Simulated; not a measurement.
The thorium ion Th5+, configuration [Hg] 6p5.

All-electron calculation, scalar-relativistic Kohn-Sham, LDA (Slater exchange, VWN5 correlation), spin-polarised, spherical densities, finite nucleus; open shells are filled with parallel spins first (spin-orbit coupling, left out, can overturn this in heavy ions); Fermi nuclear charge, rms radius 5.7848 fm. Program: a radial shooting solver on a logarithmic mesh with Libxc functionals.

Energy parts (eV):
| part | energy |
|---|---|
| total | -718803.33 |
| kinetic | 836677.95 |
| electron-nucleus | -1808040.80 |
| Hartree | 264493.34 |
| exchange-correlation | -11933.81 |

Orbitals (lengths in bohr, moments of r in powers of bohr; <r^-3> diverges for s and p1/2; r(max) is where P^2 peaks):
| orbital | occ. | eigenvalue (eV) | r(max) | <r^2> | <r> | <r^-3> |
|---|---|---|---|---|---|---|
| 1s up | 1 | -109876.7 | 0.008461 | 0.0002789 | 0.01411 | - |
| 1s down | 1 | -109876.6 | 0.008461 | 0.0002789 | 0.01411 | - |
| 2s up | 1 | -20418.48 | 0.05000 | 0.004178 | 0.05927 | - |
| 2s down | 1 | -20418.46 | 0.05000 | 0.004178 | 0.05927 | - |
| 2p up | 3 | -17115.36 | 0.04244 | 0.003691 | 0.05488 | 43250 |
| 2p down | 3 | -17115.33 | 0.04244 | 0.003691 | 0.05488 | 43250 |
| 3s up | 1 | -5153.735 | 0.1413 | 0.02677 | 0.1529 | - |
| 3s down | 1 | -5153.705 | 0.1413 | 0.02677 | 0.1529 | - |
| 3p up | 3 | -4230.970 | 0.1435 | 0.02845 | 0.1566 | 10400 |
| 3p down | 3 | -4230.937 | 0.1435 | 0.02845 | 0.1566 | 10400 |
| 3d up | 5 | -3398.720 | 0.1171 | 0.02365 | 0.1422 | 1179 |
| 3d down | 5 | -3398.689 | 0.1171 | 0.02365 | 0.1422 | 1179 |
| 4s up | 1 | -1330.812 | 0.3151 | 0.1244 | 0.3320 | - |
| 4s down | 1 | -1330.766 | 0.3151 | 0.1244 | 0.3320 | - |
| 4p up | 3 | -1028.833 | 0.3357 | 0.1444 | 0.3567 | 2702 |
| 4p down | 3 | -1028.783 | 0.3357 | 0.1444 | 0.3567 | 2702 |
| 4d up | 5 | -714.5607 | 0.3391 | 0.1583 | 0.3708 | 277.7 |
| 4d down | 5 | -714.5067 | 0.3391 | 0.1583 | 0.3708 | 277.8 |
| 4f up | 7 | -377.8505 | 0.2958 | 0.1609 | 0.3702 | 61.22 |
| 4f down | 7 | -377.7947 | 0.2958 | 0.1609 | 0.3701 | 61.22 |
| 5s up | 1 | -330.7058 | 0.6592 | 0.5425 | 0.6968 | - |
| 5s down | 1 | -330.5888 | 0.6593 | 0.5424 | 0.6967 | - |
| 5p up | 3 | -238.1816 | 0.7319 | 0.6895 | 0.7839 | 624.1 |
| 5p down | 3 | -238.0507 | 0.7319 | 0.6889 | 0.7836 | 624.3 |
| 5d up | 5 | -138.3686 | 0.8335 | 0.9726 | 0.9258 | 51.58 |
| 5d down | 5 | -138.1633 | 0.8333 | 0.9699 | 0.9247 | 51.70 |
| 6s up | 1 | -91.9139 | 1.398 | 2.490 | 1.497 | - |
| 6s down | 1 | -91.2456 | 1.395 | 2.485 | 1.495 | - |
| 6p up | 3 | -67.7449 | 1.635 | 3.462 | 1.764 | 120.6 |
| 6p down | 2 | -67.0191 | 1.633 | 3.470 | 1.766 | 120.7 |
| 5f up | 0 | -49.5745 | 1.123 | 2.291 | 1.397 | 5.289 |
| 5f down | 0 | -49.0759 | 1.117 | 2.277 | 1.392 | 5.354 |
| 7s up | 0 | -38.1433 | 2.855 | 9.573 | 2.941 | - |
| 7s down | 0 | -37.8390 | 2.865 | 9.671 | 2.956 | - |

The highest occupied level is 6p down at -67.019 eV. Summed over all electrons, <r^2> = 42.68 bohr^2, which gives a Langevin (diamagnetic) susceptibility term of -33.8 x 10^-6 cm^3/mol. Spin moment in Bohr magnetons: 1. The electron density at the nucleus is 5.703e+06 e/bohr^3 (large components only). For comparison, the ionisation energy in NIST's Atomic Spectra Database is 69 eV (theoretical). In exact Kohn-Sham theory the highest level is minus the ionisation energy, but local and semilocal functionals leave it too shallow, through self-interaction and a potential that decays too fast; potentials with the right tail come closer.

The calculation behind this needed 0.32 s (wall time) on one thread (processor not recorded).
